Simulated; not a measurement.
Computed with an electronic-structure code on PBE0-D4/def2-TZVP structures; ΔE is electronic, products minus reactants. CBS: MP2 limit from def2 TZ/QZ plus the TZ coupled-cluster correction, frozen cores. Functionals use def2-TZVPP.

Reaction (isomerisation): `FC1(F)C[SiH2]1` → `F[C@H]1C[Si@@H]1F`

| species | r2SCANh energy (Eh) |
| --- | --- |
| `FC1(F)C[SiH2]1` | -567.69637 |
| `F[C@H]1C[Si@@H]1F` | -567.76326 |

Task: Work out ΔE.

Result: ΔE = (-567.76326) − (-567.69637) = -0.06689 Eh = -1.82 eV. CCSD(T)/CBS gives -1.92 eV.

Largest T1 diagnostic among the species: 0.013.

From BLYP to BHLYP (50 % exact exchange), in def2-TZVPP and without D4, ΔE moves by −0.12 eV. At CCSD(T), def2-SVP lies +0.38 eV from the extrapolated value and def2-TZVPP +0.05 eV.

Wall-clock times of runs on species here: PBE0-D4/def2-TZVP vibrational analysis (2 runs), 3 to 3.2 min each. They ran on 2 threads of Arm Neoverse V1 or Arm Neoverse V2. Shared hosts; development build.
